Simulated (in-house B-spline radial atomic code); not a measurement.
Ionisation energies with and without relativity, with size and susceptibility from the Dirac run. Dirac energy differences include first-order Breit, QED and recoil terms. NIST's values go from ground level to ground level; the uncertainty of those that are theory runs from under 0.1 % in few-electron ions to several per cent in heavy many-electron ones. Computed with an all-electron radial atomic-structure program (B-spline basis): non-relativistic Hartree-Fock and Dirac-Hartree-Fock, averages of the configuration (point nuclei without relativity, finite nuclei with it).

For ions that NIST doesn't list, the configuration is carried over from the isoelectronic series.

Some pairs differ by more than the removed electron.

```
ion           configuration     configuration after  ionisation non-relativistic (eV)  ionisation Dirac Breit and QED (eV)  tabulated value (eV)  tabulated kind  radius at density 0.001 (bohr)  diamagnetic susceptibility (10⁻⁶ cm³/mol)
 He                     1s2                     1s1                            23.448                               23.443              24.58739        measured                             2.5                                    -1.8766
  S            [Ne] 3s2 3p4            [Ne] 3s2 3p3                            10.694                               10.678              10.36001        measured                           4.075                                     -23.21
 Ni            [Ar] 3d8 4s2                [Ar] 3d9                                 ?                                    ?                     ?        measured                               ?                                          ?
 Dy           [Xe] 4f10 6s2           [Xe] 4f10 6s1                             4.624                                4.913              5.939061        measured                           5.266                                    -65.732
 Hf       [Xe] 4f14 5d2 6s2       [Xe] 4f14 5d1 6s2                             6.855                                5.444               6.82507        measured                           5.066                                    -59.344
 Pb  [Xe] 4f14 5d10 6s2 6p2  [Xe] 4f14 5d10 6s2 6p1                             6.207                                6.155               7.41668        measured                             4.8                                    -59.221
 Rn  [Xe] 4f14 5d10 6s2 6p6  [Xe] 4f14 5d10 6s2 6p5                            10.978                               11.139               10.7485        measured                           4.578                                    -60.582
 Ac            [Rn] 6d1 7s2                [Rn] 7s2                             6.057                                4.277              5.380235        measured                           5.625                                    -92.229
 Cf           [Rn] 5f10 7s2           [Rn] 5f10 7s1                                 ?                                    ?                     ?        measured                               ?                                          ?
 No           [Rn] 5f14 7s2           [Rn] 5f14 7s1                                 ?                                    ?                     ?        measured                               ?                                          ?
 Og  [Rn] 5f14 6d10 7s2 7p6  [Rn] 5f14 6d10 7s2 7p5                            10.155                               11.470                     -               -                           4.864                                    -78.268
```

(1) Fill in the row of Ni.

(2) Fill in the row of Cf.

(3) Fill in the row of No.

Results:

(1) ionisation non-relativistic (eV): 6.115; ionisation Dirac Breit and QED (eV): 6.618; tabulated value (eV): 7.639878; radius at density 0.001 (bohr): 4.435; diamagnetic susceptibility (10⁻⁶ cm³/mol): -29.496.

(2) ionisation non-relativistic (eV): 4.349; ionisation Dirac Breit and QED (eV): 5.193; tabulated value (eV): 6.281878; radius at density 0.001 (bohr): 5.193; diamagnetic susceptibility (10⁻⁶ cm³/mol): -75.63.

(3) ionisation non-relativistic (eV): 4.475; ionisation Dirac Breit and QED (eV): 5.467; tabulated value (eV): 6.62621; radius at density 0.001 (bohr): 5.073; diamagnetic susceptibility (10⁻⁶ cm³/mol): -70.2.

Cost: 44 timed runs behind this needed 0.02 to 3.4 s of wall time each (median 0.21 s), on one thread (processor not recorded).
